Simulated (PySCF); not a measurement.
## Exercise with solution: entropy of an ideal gas

BH₃O₃, SMILES OB(O)O.

Geometry optimised at TPSSh-D3(BJ)/def2-SVP. The conformer is the planar Cs one, with one OH group turned the opposite way to the other two. It isn't boric acid's lowest form, which is C3h and has the symmetry number 3.

TPSSh-D3(BJ)/def2-SVP (PySCF) gives the harmonic wavenumbers 285, 439, 450, 466, 511, 664, 878, 929, 1012, 1028, 1437, 1496, 3840, 3848, 3866 cm⁻¹ and the rotational temperatures 0.4834, 0.4665, 0.2374 K. The molar mass is 61.83 g/mol, the symmetry number 1, the spin multiplicity 1.

### Question
Work out the entropy at 298.15 K and 1 atm in the rigid-rotor, harmonic-oscillator model.

### Answer

Translation (Sackur–Tetrode at 1 atm): S = R[1.5 ln M + 2.5 ln T − 1.16487] = 160.2 J/(mol K).
Rotation: q = (√π/σ) T^1.5/√(θA θB θC) = 39400, S = R[ln q + 3/2] = 100.5 J/(mol K).
Vibration: with u = 1.4388 ν/T, each mode gives R[u/(e^u − 1) − ln(1 − e^−u)]:
```csv
ν (cm⁻¹),modes,u,S (J/(mol K))
285,1,1.38,6.29
439,1,2.12,3.47
450,1,2.17,3.33
466,1,2.25,3.13
511,1,2.47,2.64
664,1,3.20,1.47
878,1,4.24,0.64
929,1,4.48,0.52
1012,1,4.88,0.37
1028,1,4.96,0.35
1437,1,6.93,0.06
1496,1,7.22,0.05
```
The stiffer modes add less than 0.005 each. Sum 22.3 J/(mol K).
Spin: R ln 1 = 0.0 J/(mol K).
Total 283.0 J/(mol K); the program's own thermochemistry gives 283.0. Translation makes up 57 % and vibration 8 %. Anharmonicity, hindered rotation and orbital degeneracy are left out.
